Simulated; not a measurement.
Problem. Species: Md I. Configuration: [Rn] 5f13 7s2. Calculated with a radial shooting solver on a logarithmic mesh with Libxc functionals: Dirac Kohn-Sham, PBEsol, spin-unpolarised, spherical densities, point nucleus; open shells are shared between the two j in proportion to 2j + 1.

Spin-orbit splittings of the eigenvalues, e(l+1/2) - e(l-1/2), with zeta = 2 splitting/(2l+1) and mean radii in bohr:

shell  occ.  splitting (eV)  zeta (eV)  <r> j=l-1/2  <r> j=l+1/2
2p        6            6167       4111      0.03876      0.05031
3p        6            1456      970.5       0.1188       0.1395
3d       10           276.9      110.8       0.1196       0.1255
4p        6           397.1      264.7       0.2712       0.3104
4d       10           69.90      27.96       0.3038       0.3149
4f       14           19.54      5.582       0.2971       0.3024
5p        6           103.9      69.29       0.5722       0.6547
5d       10           15.27      6.107       0.7141       0.7423
5f       13               ?          ?        1.070        1.120
6p        6           15.58      10.39        1.375        1.676

Estimate the 5f splitting.

Solution. 2.139 eV (zeta = 0.6112 eV).

Run time: the run behind this needed 0.31 s on one thread (processor not recorded).
